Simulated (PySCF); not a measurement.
**How the electrostatic solvation energy scales with the dielectric constant**

System: CH$_{4}$NO (SMILES NC=[OH+]), charge +1, singlet, geometry from GFN2-xTB. Level: M062X/6-31G run with PySCF. Sums are taken with unrounded values, so a last digit can differ.

IEF-PCM at a fixed geometry gives E(solvent) - E(gas) = -75.73 kcal/mol in water (ε = 78.3553). Other solvents: 2-propanol (ε = 19.264), dichloromethane (ε = 8.93), n-hexane (ε = 1.8819).

Problem. Estimate the other solvents by scaling with f(ε) = 1 - 1/ε (Born, for a charge).

Solution. f = 0.9872 for water; each estimate is -75.73 × f(ε)/0.9872.
| solvent | f(ε) | estimate (kcal/mol) | IEF-PCM run (kcal/mol) |
|---|---|---|---|
| 2-propanol | 0.9481 | -72.73 | -72.50 |
| dichloromethane | 0.8880 | -68.12 | -67.61 |
| n-hexane | 0.4686 | -35.95 | -34.84 |
A sphere with this energy has the Born radius q²f/(2|ΔE|) = 2.16 Å. Cavity and dispersion terms are in neither column.
